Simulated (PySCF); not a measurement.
# Removal energies of At⁶⁷⁺ from EOM-IP-GCCSD

Reference: closed-shell At⁶⁷⁺, [Ar]; one electron is removed. Calculated with PySCF 2.14, two-component X2C-1e with screened spin-orbit coupling, an even-tempered Gaussian basis (17 s from 8.2 bohr⁻², ratio 2.6; 14 p from 11 bohr⁻², ratio 2.6; 5 d from 11 bohr⁻², ratio 2.8; 3 f from 160 bohr⁻², ratio 2.8); frozen [Ne]; the 58 highest virtual spinors dropped; of the others 54 kept and the rest restored at second order. No Breit or QED terms. Binding energies in eV.

| level | Koopmans | second order | EOM-CCSD |
| --- | --- | --- | --- |
| 3s1/2 | 8999.2 | 8989.5 | 8973.2 |
| 3p1/2 | 8730.6 | 8730.0 | 8729.9 |
| 3p3/2 | 8036.3 | 8037.6 | 8038.0 |

One-hole weights below 0.9, a sign of mixing with satellites: 3s1/2 (0.77).

For comparison, the ionisation energy of At⁶⁷⁺ is 8030 ± 40 eV (theoretical estimate listed by NIST; NIST Atomic Spectra Database, ionization energies).
